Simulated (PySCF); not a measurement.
SMILES [H]/N=C\c1ncc(C=O)o1, C5H4N2O2

Geometry:
| atom | x (Å) | y (Å) | z (Å) |
| --- | --- | --- | --- |
| N1 | 3.272 | 0.023 | -0.375 |
| C2 | 2.222 | -0.640 | -0.191 |
| C3 | 0.874 | -0.094 | -0.092 |
| N4 | 0.556 | 1.175 | -0.185 |
| C5 | -0.780 | 1.222 | -0.037 |
| C6 | -1.255 | -0.063 | 0.148 |
| C7 | -2.594 | -0.587 | 0.354 |
| O8 | -3.589 | 0.089 | 0.399 |
| O9 | -0.184 | -0.892 | 0.110 |
| H10 | 3.124 | 1.029 | -0.458 |
| H11 | 2.298 | -1.718 | -0.091 |
| H12 | -1.328 | 2.141 | -0.068 |
| H13 | -2.619 | -1.686 | 0.470 |

Computed, not measured: quadratic response wB97X-D/aug-cc-pVDZ first hyperpolarisability, Taylor convention, gas phase in PySCF 2.14.0. Geometry: GFN2-xTB.

Task: Give the tensor of the static β(0;0,0) in the axes of these coordinates.

Result: In au, Taylor convention; rows are the first index (the induced dipole):
|  | xx | yy | zz | xy | xz | yz |
| --- | --- | --- | --- | --- | --- | --- |
| x | -64.8 | +26.2 | -5.0 | +247.4 | -20.4 | -32.3 |
| y | +247.4 | +30.2 | +1.8 | +26.2 | -32.3 | -6.6 |
| z | -20.4 | -6.6 | +3.5 | -32.3 | -5.0 | +1.8 |

Norm of βᵢ = ⅓ Σⱼ (βᵢⱼⱼ + βⱼᵢⱼ + βⱼⱼᵢ): 283.8 au, hyper-Rayleigh value 158.3 au.

The PySCF run behind this (13 atoms in its input) took 45 s on one thread of Arm Neoverse V2, with a peak memory of 0.95 GiB. The host was shared, so the time is rough.
